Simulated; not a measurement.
The numbers below are computed, except where a source is named.
Correlation energies from several functionals, in hartree. Species: Ca2+ [Ar]; O4+ [He] 2s2; Sn2+ [Kr] 4d10 5s2. Code: a radial shooting solver on a logarithmic mesh with Libxc functionals. Model: non-relativistic Kohn-Sham, PBE, spin-polarised, spherical densities, point nucleus. Every spin shell is full or empty, so the densities are truly spherical. Functionals are evaluated on that one density, not self-consistently.

functional      Ca2+       O4+     Sn2+
PW92         -1.5128  -0.30772  -4.6736
VWN5         -1.5199  -0.30914  -4.6941
PZ           -1.5100  -0.30716  -4.6721
PBE         -0.74050  -0.10089  -2.5972
LYP         -0.78864  -0.12386  -2.4754
P86         -0.84273  -0.12123  -2.9440
PW91        -0.81191  -0.11696  -2.8085
TPSS        -0.74492  -0.10277  -2.5999
revTPSS     -0.76067  -0.10735  -2.6302
r2SCAN      -0.73168  -0.10319  -2.6105
B95         -0.87940  -0.13225  -3.1791

Cost: 3 timed runs behind this took 0.09 to 0.24 s of wall time each, on one thread (processor not recorded).
